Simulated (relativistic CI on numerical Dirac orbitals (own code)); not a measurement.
# Sensitivity of the levels of Hs10+ to α and to the nuclear radius

Method of calculation: Dirac-Coulomb-Breit CI, KLI orbitals optimised for each configuration, derivatives by finite differences, unscaled Slater integrals, QED left out (own radial code, finite nucleus).

Configuration list (outside the closed core [Xe] 4f14 5d10): 5f¹²6s²6p⁶, 5f¹⁴6s²6p⁴, 5f¹³6s²6p⁵, 5f¹⁴6s6p⁵, 5f¹³6s²6p⁴6d, 5f¹⁴6p⁶, 5f¹³6s6p⁶, 5f¹³6s²6p⁴7s. Levels of other configurations are missing.

With x = (α/α₀)² − 1 an excitation energy changes as ω = ω₀ + qx; K = 2q/ω₀ is the relative enhancement. Terms are leading LS components, so labels can repeat. The field-shift factor is F = δν/δ⟨r²⟩ for the transition from the lowest level.

Lowest level 5f¹⁴6s²6p⁴ ³P2.

```tsv
Level	ω₀ (cm⁻¹)	q (cm⁻¹)	K	F (GHz/fm²)
5f¹⁴6s²6p⁴ ¹S0	25671	4324	0.337	-21.5
5f¹³6s²6p⁵ ³F4	77197	-173800	-4.5	133
5f¹³6s²6p⁵ ¹F3	78022	-173800	-4.45	132
5f¹³6s²6p⁵ ³G5	81185	-175600	-4.33	134
5f¹³6s²6p⁵ ¹D2	96951	-169100	-3.49	130
5f¹³6s²6p⁵ ³F3	109969	-145600	-2.65	152
5f¹³6s²6p⁵ ³F2	117769	-144100	-2.45	151
5f¹³6s²6p⁵ ³G4	124894	-146700	-2.35	154
5f¹³6s²6p⁵ ³D1	127508	-144600	-2.27	154
5f¹²6s²6p⁶ ³H6	170594	-355300	-4.17	272
5f¹²6s²6p⁶ ³F4	176971	-353900	-4	271
5f¹²6s²6p⁶ ¹D2	195099	-351500	-3.6	273
5f¹²6s²6p⁶ ³H5	204719	-326100	-3.19	290
```

At this charge transitions that keep the count of f electrons are usually good to a few per cent. Terms inside the open d or f shell come out 10 to 20 % too wide with unscaled integrals. Levels and lines within the n = 5 or 6 shells can be off by up to 10 % or somewhat more, and those that change n by about 2 %, since core polarisation is missing. Levels that differ in their count of f electrons can be misplaced by several ten thousand cm⁻¹, since the correlation energy of f electrons is missing or only estimated; rates across such gaps can be off by orders of magnitude. The computed lowest level isn't the tabulated ground level, which NIST ASD gives as 5f12 3H6; for such ions that label comes from theory and may be the wrong one.
